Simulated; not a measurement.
Eu28+, 35 electrons, occupied as [Ar] 3d10 4s2 4p3 5s2 (not the ground configuration). All-electron calculation, scalar-relativistic Kohn-Sham, PW91, spin-unpolarised, spherical densities, finite nucleus; Fermi nuclear charge, rms radius 5.1115 fm. Program: a radial shooting solver on a logarithmic mesh with Libxc functionals.

Unscreened Slater integrals over Kohn-Sham orbitals (hartree).

| integral | value |
|---|---|
| F0(5s,5s) | 1.0104 |
| F0(5s,4p) | 1.1993 |
| G1(5s,4p) | 0.12336 |
| F0(5s,4s) | 1.2059 |
| G0(5s,4s) | 0.091061 |
| F0(5s,3d) | 1.3687 |
| G2(5s,3d) | 0.068685 |
| F0(4p,4p) | 1.7143 |
| F2(4p,4p) | 0.89698 |
| F0(4p,4s) | 1.7355 |
| G1(4p,4s) | 1.1772 |
| F0(4p,3d) | 2.1770 |
| F2(4p,3d) | 0.61617 |
| G1(4p,3d) | 0.20110 |
| G3(4p,3d) | 0.20228 |
| F0(4s,4s) | 1.7585 |
| F0(4s,3d) | 2.2126 |
| G2(4s,3d) | 0.20556 |
| F0(3d,3d) | 4.0920 |
| F2(3d,3d) | 2.0807 |
| F4(3d,3d) | 1.3375 |

Derived for the open shells (J is the average intra-shell exchange parameter used in DFT+U). 4p: J = F2/5 = 0.1794 hartree.

Time and hardware: the run behind this took 0.09 s (wall time) on one thread (processor not recorded).
